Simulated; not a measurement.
Reaction (substitution at a C–O bond): `[OH][Al-]1([Cl])[O]C(C(F)(F)F)=CC(C(F)(F)F)=[O+]1` + `[OH][In]([F])[F]` → `FC(F)(F)C1=CC(C(F)(F)F)=[O+][In-]([F])([F])[O]1` + `[OH][Al]([OH])[Cl]`

Isolated molecules relaxed with PBE0-D4/def2-TZVP; ΔE leaves out vibrations. CBS: MP2 limit from def2 TZ/QZ plus the TZ coupled-cluster correction, frozen cores. This one scheme is used for every species. Functionals use def2-TZVPP. def2 core potentials past Kr. For In outer-core shells are correlated without core-valence functions, which leaves a few kJ/mol of doubt a bond. One conformer a species, not always the lowest.

```csv
species,r2SCANh energy (Eh)
`[OH][Al-]1([Cl])[O]C(C(F)(F)F)=CC(C(F)(F)F)=[O+]1`,-1719.24160
`[OH][In]([F])[F]`,-465.76571
`FC(F)(F)C1=CC(C(F)(F)F)=[O+][In-]([F])([F])[O]1`,-1330.57414
`[OH][Al]([OH])[Cl]`,-854.42797
```

Q: Work out ΔE.

A: ΔE = (-1330.57414) + (-854.42797) − (-1719.24160) − (-465.76571) = 0.00520 Eh = +13.7 kJ/mol. CCSD(T)/CBS gives +3.7 kJ/mol.

Largest T1 diagnostic among the species: 0.018.

The D4 term adds +3.7 kJ/mol with B3LYP and +2.4 kJ/mol with PBE0; it sums over pairs of atoms, weighted by their polarisabilities, and B3LYP, whose exchange is more repulsive, gets the larger term. From BLYP to BHLYP (50 % exact exchange), in def2-TZVPP and without D4, ΔE moves by −6.8 kJ/mol. Leaving LDA and LC-ωPBE aside and taking each functional with its dispersion term where it has one, the values, not all of them listed here, spread over 14.3 kJ/mol, from PBE-QIDH to revPBE-D4.

B3LYP here is the variant with VWN-RPA as its local correlation; programs differ in this.

Wall-clock times of runs on species here (5 to 18 atoms): revPBE-D4/def2-TZVPP single point (4 runs), 0.9 to 3.9 s each on 2 to 11 threads, plus one NVIDIA H100 GPU for 2 of the runs; CCSD(T)/def2-TZVPP single point (4 runs), 4.6 s to 1.9 min each on 2 to 11 threads, plus one NVIDIA H100 GPU for 3 of the runs. They ran on AMD EPYC 7R13 or Arm Neoverse V1 (where recorded). Some hosts and some GPUs were shared with other jobs. The program was a development build.
